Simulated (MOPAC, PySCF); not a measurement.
C8H4F4, SMILES `C12C(F)(C=CC=2C(F)(C=C1)F)F`, neutral singlet in the gas phase. 

Cartesian coordinates (Å):
SMILES: C12=C(C=CC1(F)F)C(F)(C=C2)F
```xyz
16

F      2.2414     1.5788    -0.6193
C      1.5188     0.9843     0.3810
F      1.5571     1.8312     1.4570
C      2.0803    -0.4028     0.7347
C      1.1234    -1.3446     0.5337
C     -0.0932    -0.6692     0.0506
C      0.0932     0.6692    -0.0506
C     -1.1234     1.3446    -0.5337
C     -2.0803     0.4028    -0.7347
C     -1.5188    -0.9843    -0.3810
F     -1.5571    -1.8312    -1.4570
F     -2.2414    -1.5788     0.6193
H      3.1092    -0.5398     1.0905
H      1.2255    -2.4252     0.6987
H     -1.2255     2.4252    -0.6987
H     -3.1092     0.5398    -1.0905
```
Charge 0, spin multiplicity 1.

All levels are single points at this geometry (PBE-D3(BJ)/def2-SVP); Pople sets use spherical d functions. Orbital energies aren't observables, and empty levels follow the basis.

B3LYP/6-311+G** in PySCF gives HOMO (eV) = -6.55.

Problem. Estimate the HOMO (eV) from each of these levels: PBE-D3(BJ)/def2-TZVP in PySCF; B3LYP/6-31G* in PySCF; BP86/6-31G* in PySCF; M06-2X/6-31G* in PySCF; PBE/6-31G* in PySCF; HF/6-31G* in PySCF; PM6 in MOPAC; PM7 in MOPAC.

Solution. 
```tsv
level	HOMO (eV)
PBE-D3(BJ)/def2-TZVP in PySCF	-5.61
B3LYP/6-31G* in PySCF	-6.04
BP86/6-31G* in PySCF	-5.29
M06-2X/6-31G* in PySCF	-7.51
PBE/6-31G* in PySCF	-5.20
HF/6-31G* in PySCF	-8.49
PM6 in MOPAC	-9.99
PM7 in MOPAC	-10.05
```
